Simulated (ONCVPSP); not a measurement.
## Cutoff test, Fm, ONCV

ONCVPSP 4.0.1 input, shortened (lines: element, Z, core and valence counts, functional; n l f; lmax; l rc ep ncon nbas qcut; lloc lpopt rc5 dvloc0; l nproj debl; icmod fcfact rcfact), PBE, scalar-relativistic:

```
  Fm 100.00   13    5        4      upf
    1    0    2.00
    2    0    2.00
    2    1    6.00
    3    0    2.00
    3    1    6.00
    3    2   10.00
    4    0    2.00
    4    1    6.00
    4    2   10.00
    4    3   14.00
    5    0    2.00
    5    1    6.00
    5    2   10.00
    5    3   11.00
    6    0    2.00
    6    1    6.00
    6    2    1.00
    7    0    2.00
    3
    0    2.40    0.00    4    8    4.80
    1    2.20    0.00    5    9    6.10
    2    2.40    0.00    4    8    3.70
    3    0.90    0.00    4    9   10.90
    4    5    0.75    0.00
    0    3    2.70
    1    1    2.20
    2    3    3.90
    3    2    1.50
    3    4.75    1.05
```

Question: For each optimised wave give the share of its norm inside rc, the residual kinetic energy above qcut (Ha) and the cutoffs (Ha) for errors of 10, 1, 0.1 and 0.01 mHa per electron.

Answer:

```csv
wave,norm inside rc,residual KE,10 mHa,1 mHa,0.1 mHa,0.01 mHa
6s,0.991,4.2e-06,3.5,4.9,8.6,11.1
7s,0.148,2.7e-05,2.9,7.0,10.2,17.9
s projector 3,0.142,7.5e-04,8.1,11.2,26.1,47.9
6p,0.880,2.3e-05,8.8,13.7,16.7,32.2
6d,0.354,4.5e-04,4.6,6.3,10.8,33.4
d projector 2,0.161,4.2e-02,7.4,9.5,21.3,37.5
d projector 3,0.128,1.6e+00,14.8,18.3,51.2,64.2
5f,0.416,3.5e-02,101.4,391.5,447.2,634.2
f projector 2,0.052,6.2e-03,55.8,81.9,448.6,547.4
```

The occupied waves need 391 Ha and 447 Ha for 1 and 0.1 mHa. Note: ghosts flagged at negative energy: s at -579.4 eV, p at -513.4 eV, f at -10262.6 eV; GHOST(+) flagged for d at 7.4 eV, s at 131.8 eV. A true bound ghost makes a file unfit for plane-wave use.

Run time: the ONCVPSP run behind this took 9 s (wall time) on one thread (processor not recorded).
